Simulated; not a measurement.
Cf V, configuration [Rn] 5f8.

All-electron calculation, scalar-relativistic Kohn-Sham, LDA (Slater exchange, Perdew-Wang correlation), spin-polarised, spherical densities, finite nucleus; open shells are filled with parallel spins first (spin-orbit coupling, left out, can overturn this in heavy ions); Fermi nuclear charge, rms radius 5.84 fm (estimated from 0.836 A^(1/3) + 0.57 fm). Program: a radial shooting solver on a logarithmic mesh with Libxc functionals.

Energy parts (hartree):
part                       energy
total                 -32894.1113
kinetic                39748.4160
electron-nucleus      -84107.7306
Hartree                11977.8664
exchange-correlation    -512.6631

Orbitals (lengths in bohr, moments of r in powers of bohr; <r^-3> diverges for s and p1/2):
| orbital | occ. | eigenvalue (hartree) | <r^-3> |
|---|---|---|---|
| 1s down | 1 | -4977.159 | - |
| 1s up | 1 | -4977.159 | - |
| 2s up | 1 | -955.3965 | - |
| 2s down | 1 | -955.3946 | - |
| 2p up | 3 | -775.8130 | 62400 |
| 2p down | 3 | -775.8111 | 62400 |
| 3s up | 1 | -247.3485 | - |
| 3s down | 1 | -247.3179 | - |
| 3p up | 3 | -198.2188 | 15520 |
| 3p down | 3 | -198.1868 | 15520 |
| 3d up | 5 | -159.5294 | 1622 |
| 3d down | 5 | -159.5033 | 1622 |
| 4s up | 1 | -66.53340 | - |
| 4s down | 1 | -66.51082 | - |
| 4p up | 3 | -50.51790 | 4221 |
| 4p down | 3 | -50.49689 | 4220 |
| 4d up | 5 | -35.80298 | 407.2 |
| 4d down | 5 | -35.77979 | 407.2 |
| 4f up | 7 | -20.72631 | 93.40 |
| 4f down | 7 | -20.69409 | 93.42 |
| 5s up | 1 | -16.55474 | - |
| 5s down | 1 | -16.45779 | - |
| 5p up | 3 | -11.43643 | 1078 |
| 5p down | 3 | -11.31730 | 1085 |
| 5d up | 5 | -6.43956 | 87.17 |
| 5d down | 5 | -6.30429 | 87.80 |
| 6s up | 1 | -3.73426 | - |
| 6s down | 1 | -3.61880 | - |
| 6p up | 3 | -2.45387 | 189.9 |
| 6p down | 3 | -2.36998 | 181.3 |
| 5f up | 7 | -1.86244 | 11.07 |
| 5f down | 1 | -1.73202 | 10.87 |

The highest occupied level is 5f down at -47.131 eV. Summed over all electrons, <r^2> = 45.35 bohr^2, which gives a Langevin (diamagnetic) susceptibility term of -35.9 x 10^-6 cm^3/mol. The density falls to 0.001 e/bohr^3 at r = 3.21 bohr. The electron density at the nucleus is 1.144e+07 e/bohr^3 (large components only). Spin moment in Bohr magnetons: 6. The spin density at the nucleus is -21.32 e/bohr^3 (1s 0.03, 2s -5.22, 3s -22.11, 4s 15.74, 5s -80.70, 6s 70.94).

Run time: the calculation behind this took 0.42 s of wall time on one thread (processor not recorded).
